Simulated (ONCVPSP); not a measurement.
**Before and after: ONCV potential for nobelium (No)**

nobelium (No), optimised norm-conserving Vanderbilt (ONCV), made with ONCVPSP 4.0.1 (PBE, scalar-relativistic). Core [Xe] 4f14 5d10, reference 5f14 6s2 6p6 7s1.75 7p0.25. Waves: 6s+7s: rc 2.25 bohr, ncon 3, nbas 7, qcut 4.5 1/bohr, 3 projectors, debl 3 Ha; 6p+7p: rc 2.15 bohr, ncon 5, nbas 8, qcut 7.2 1/bohr, 2 projectors; d scattering state at 0.34 Ha: rc 2.00 bohr, ncon 4, nbas 8, qcut 4.5 1/bohr, 2 projectors, debl 2.1 Ha; 5f: rc 1.20 bohr, ncon 4, nbas 8, qcut 16.5 1/bohr, 2 projectors, debl 3.3 Ha. Local part: polynomial inside 0.90 bohr (lpopt 5, dvloc0 4 Ha). Core correction: Teter function fitted to the true core (icmod 2), fcfact 0.6.

In the d channel the program set the typed energies aside and used 0.050, 2.150 Ha.

Change: f: nproj 0; local potential the f channel.

Cutoffs: the cutoffs (Ha) at which the residual kinetic energy of the hardest occupied pseudo-wave falls to 1 and 0.1 mHa per electron; they do not see the model core or the augmentation charge, which bear on the density cutoff. Errors are all-electron minus pseudo energies relative to the spin-unpolarised reference configuration.

Problem. How do hardness, ghosts and transferability respond?

Solution. The potential gets neither clearly harder nor softer (90 Ha and 103 Ha → 90 Ha and 103 Ha); both files keep a bound ghost (p, s); the lowest positive-energy flag moves from d at 73.3 eV to d at 30.4 eV; the errors of the 3 common tests hardly move; the range in which the d phases agree narrows (upper end 2.7 → 1.1).

```csv
quantity,base,changed
"cutoff, loose",90 Ha,90 Ha
"cutoff, tight",103 Ha,103 Ha
bound ghosts,"s, p","s, p"
GHOST(+) flags under 300 eV,d at 73.3 eV,d at 30.4 eV
tests with a reliable result,3 of 4,3 of 4
"error for 5f14 6s2 6p6 7s2 7p0, meV [ΔE -0.84 eV]",+0.7,+0.7
"error for 5f14 6s2 6p6 7s1 7p0, meV [ΔE 6.04 eV]",-4.2,-4.2
"error for 5f14 6s1 6p6 7s2 7p0, meV [ΔE 69.18 eV]",-294,-297
s: phases at 2.29 bohr within 0.05 rad from the reference energy up to (Ha; the scan ends near 5),to the end of the scan,to the end of the scan
p: phases at 2.18 bohr within 0.05 rad from the reference energy up to (Ha; the scan ends near 5),to the end of the scan,to the end of the scan
d: phases at 2.03 bohr within 0.05 rad from the reference energy up to (Ha; the scan ends near 5),2.7,1.1
f: phases at 1.22 bohr within 0.05 rad from the reference energy up to (Ha; the scan ends near 5),to the end of the scan,to the end of the scan
"rms error of d²Exc/dni dnj with the model core, mHa",1.47,1.48
```

 A true bound ghost makes a file unfit for plane-wave use even where its test errors are small: the radial tests pick states by their node count and pass the ghost by.

Of two timed runs behind this, the shorter took 7.3 s of wall time and the longer 8 s, on one thread (processor not recorded).
